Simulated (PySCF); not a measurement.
## Assignment exercise: C₇H₁₁NSi

Molfile (atoms numbered from 1):
```
C7H11NSi
     RDKit          3D

 20 21  0  0  0  0  0  0  0  0999 V2000
   -4.4132    0.0549   -0.2756 N   0  0  0  0  0  0  0  0  0  0  0  0
   -3.2958    0.2969   -0.3354 C   0  0  0  0  0  0  0  0  0  0  0  0
   -1.8878    0.5645   -0.3810 C   0  0  1  0  0  0  0  0  0  0  0  0
   -1.2741    0.6796    1.0393 C   0  0  0  0  0  0  0  0  0  0  0  0
   -0.0352   -0.7325    0.6598 Si  0  0  2  0  0  4  0  0  0  0  0  0
    1.7704   -0.2280    0.5064 C   0  0  0  0  0  0  0  0  0  0  0  0
    2.2162    0.7547   -0.5427 C   0  0  0  0  0  0  0  0  0  0  0  0
    2.5875   -0.6831   -0.6727 C   0  0  0  0  0  0  0  0  0  0  0  0
   -1.0816   -0.6359   -0.9426 C   0  0  0  0  0  0  0  0  0  0  0  0
   -1.7275    1.4734   -0.9670 H   0  0  0  0  0  0  0  0  0  0  0  0
   -2.0027    0.4572    1.8160 H   0  0  0  0  0  0  0  0  0  0  0  0
   -0.8741    1.6699    1.2438 H   0  0  0  0  0  0  0  0  0  0  0  0
   -0.1830   -1.9625    1.4426 H   0  0  0  0  0  0  0  0  0  0  0  0
    2.3094   -0.1773    1.4445 H   0  0  0  0  0  0  0  0  0  0  0  0
    1.4787    1.1541   -1.2225 H   0  0  0  0  0  0  0  0  0  0  0  0
    2.9869    1.4648   -0.2821 H   0  0  0  0  0  0  0  0  0  0  0  0
    2.0980   -1.2703   -1.4349 H   0  0  0  0  0  0  0  0  0  0  0  0
    3.6151   -0.9684   -0.5039 H   0  0  0  0  0  0  0  0  0  0  0  0
   -1.7159   -1.5005   -1.1281 H   0  0  0  0  0  0  0  0  0  0  0  0
   -0.5766   -0.4008   -1.8769 H   0  0  0  0  0  0  0  0  0  0  0  0
  1  2  3  0
  2  3  1  0
  3  4  1  0
  4  5  1  0
  5  6  1  0
  6  7  1  0
  7  8  1  0
  5  9  1  0
  9  3  1  0
  8  6  1  0
  3 10  1  6
  4 11  1  0
  4 12  1  0
  5 13  1  1
  6 14  1  0
  7 15  1  0
  7 16  1  0
  8 17  1  0
  8 18  1  0
  9 19  1  0
  9 20  1  0
M  END
```

No solvent model, averaged over atoms made equivalent by symmetry, fast rotation or ring inversion, one computed conformer, relativity neglected. PBE0/pcSseg-1 with gauge-including orbitals; geometry: GFN2-xTB; PySCF.

Chemical shifts δ = σref − σ; TMS for ¹³C (σref 186.93) and ¹H (σref 31.72), all at this level.

(1) Assign these signals to the numbered atoms. ¹³C{¹H} NMR (computed): δ 129.6 (C), 18.8 (CH2), 18.7 (CH), 2.9 (CH2), -3.1 (CH).

(2) Assign these signals to the numbered atoms. ¹H NMR (300 MHz, computed): δ 5.36 (m, 1H), 2.85 (m, 1H), 1.80 (m, 2H), 1.71 (m, 2H), 0.78 (m, 2H), 0.30 (m, 2H), -0.08 (m, 1H).

Results:

(1) 
| δ (ppm) | atoms | environment | reason |
| --- | --- | --- | --- |
| 129.6 | C2 | nitrile carbon | C≡N carbons fall here, among the sp2 signals but without a proton |
| 18.8 | C4/C9 | sp3 CH2 bonded to Si | – |
| 18.7 | C3 | sp3 CH α to a nitrile | saturated and bonded to C and H only |
| 2.9 | C7/C8 | three-membered-ring carbon | carbons of three-membered rings are unusually shielded |
| -3.1 | C6 | three-membered-ring carbon | – |

C4/C9 and C3 lie closer than the usual error of such a calculation, so a measured spectrum could show them in the other order.

(2) 
| δ (ppm) | atoms | environment | reason |
| --- | --- | --- | --- |
| 5.36 | H13 | hydrogen on a silicon bonded to 3 C, in a 4-membered ring | – |
| 2.85 | H10 | hydrogen on an sp3 CH α to a nitrile | – |
| 1.80 | H11/H19 | hydrogen on an sp3 CH2 bonded to Si | – |
| 1.71 | H12/H20 | hydrogen on an sp3 CH2 bonded to Si | – |
| 0.78 | H16/H18 | hydrogen on a three-membered-ring carbon | cyclopropane-type protons are shielded by the ring |
| 0.30 | H15/H17 | hydrogen on a three-membered-ring carbon | – |
| -0.08 | H14 | hydrogen on a three-membered-ring carbon | – |

H11/H19 and H12/H20 lie closer than the usual error of such a calculation, so a measured spectrum could show them in the other order.

Shifts are as computed. Against solution values, carbons near 30 ppm lie about +3 ppm off and those near 130 ppm about +5 ppm. Of 1211 compounds with measured shifts, 218 miss one by over three times the rms of a fit or turn the order of signals round; such compounds aren't used in these exercises. No couplings were computed; multiplicities are counted from neighbouring protons, with m where these are inequivalent, close in shift, in a saturated or five-membered ring or joined by F or P, and br s for small geminal =CH2 splittings.

Timing: the PBE0/pcSseg-1 NMR shielding run behind this (20 atoms in its input) took 52 s of wall time on one thread of Arm Neoverse V1, with a peak memory of 1 GiB. The host was shared with other jobs, which can slow a run.
